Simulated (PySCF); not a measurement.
Computed structure and properties of [Tb(NC)2]+

System: [Tb(NC)2]+ (singlet in the valence; each metal's 4f electrons, 8 of them, lie in its core potential, out of spins and levels); start: template (C2v). Method: PySCF 2.14.0, RKS PBE0, Tb lcecp-1-SVP with ECP54, N def2-SVP, C def2-SVP; non-relativistic Hamiltonian with scalar-relativistic core potentials where named; density fitting; no spin-orbit coupling.

Input of the relaxation:

```python
mol = gto.M(atom='''
Tb     0.00000     0.00000    -0.29087
N      2.13920    -0.00000     0.66643
C      3.21620    -0.00000     1.14843
N     -2.13920     0.00000     0.66643
C     -3.21620     0.00000     1.14843''',
    basis={'Tb': 'lcecp-1-SVP', 'N': 'def2-SVP', 'C': 'def2-SVP'},
    ecp={'Tb': 'lcecp-1-SVP'},
    charge=1, spin=0)
mf = dft.RKS(mol, xc='PBE0')
mf.grids.atom_grid = (50, 194)  # f atoms: unpruned, at least (60, 302)
mf = mf.density_fit()  # fitting sets: Tb AutoAux, N def2-universal-JKFIT, C def2-universal-JKFIT
mf.conv_tol = 1e-08; mf.max_cycle = 55
mf.kernel(dm0)  # dm0: converged density of the start geometry
# quasi-Newton relaxation in Cartesian coordinates to a largest gradient under 0.00045 Eh/bohr, steps kept in the point group
```

Run from Python with OMP_NUM_THREADS=2; the lines above give its settings. Where DIIS fails, smearing, a level shift and second-order steps follow.
It took 32 s on 2 threads of Arm Neoverse V2 (shared host), from the converged density of the start.

Course of the relaxation:

```csv
step,energy above end (eV),largest force component within the symmetry (eV/Å)
0,0.8330,4.087
1,0.3586,1.965
2,0.1291,0.846
3,0.0881,0.336
4,0.0423,0.577
5,0.0177,0.383
6,0.0061,0.095
7,0.0051,0.097
8,0.0044,0.136
9,0.0027,0.252
10,0.0013,0.189
11,0.0002,0.081
12,0.0001,0.051
13,0.0000,0.028
14,0.0000,0.004
```

Relaxed geometry (C2v):

```xyz
5

Tb    0.0000    0.0000   -0.5681
N     1.7427    0.0000    0.6244
C     2.7112    0.0000    1.3290
N    -1.7427    0.0000    0.6244
C    -2.7112    0.0000    1.3290
```

```json
{"contact": "Tb1–N2 (NC)", "Å": "2.112"}
{"contact": "Tb1–N4 (NC)", "Å": "2.112"}
```

On the finer grid (75, 302):

The HOMO is -12.81 eV and the LUMO is -8.36 eV. The dipole about the centre of mass is 7.61 D. The set of Mulliken populations of Tb1 outside the core potential is s 2.19, p 6.14, d 1.03, f 0.05 and the D3(BJ) dispersion energy (not in the energies) is -0.109 eV.

| atom | Mulliken (e) | Löwdin (e) | spin (e) |
| --- | --- | --- | --- |
| Tb1 | 1.59 | 1.28 | 0.00 |
| N2 | -0.34 | -0.25 | 0.00 |
| C3 | 0.05 | 0.10 | 0.00 |
| N4 | -0.34 | -0.25 | 0.00 |
| C5 | 0.05 | 0.10 | 0.00 |

The 4f levels lie in the core potential and are missing. Their spin isn't counted.

On the grid (50, 194), as all that follows. Harmonic modes: a minimum; lowest 60 cm⁻¹ (negative: unstable), highest 2088 cm⁻¹, zero-point energy 0.359 eV.

Taking off one NC (charge -1, singlet; the rest: singlet) in vacuum, both parts rigid, costs 13.85 eV; the small basis without counterpoise inflates it. Most of it is the attraction of opposite charges; other ways to part are cheaper, and one spin state was tried for the rest.

Rigid scan of NC along the line from its metal:

(distance to N2 (Å), energy (eV)): (1.81, 1.309), (1.91, 0.504), (2.01, 0.110), (2.11, 0.000), (2.21, 0.084), (2.31, 0.296), (2.51, 0.929), (2.81, 2.029), (3.21, 3.309), (3.71, 4.412)

One start shape was tried, so this needn't be the lowest isomer.

An lcecp potential fixes the number of 4f electrons, so in runs with it no electron can move into or out of that shell.
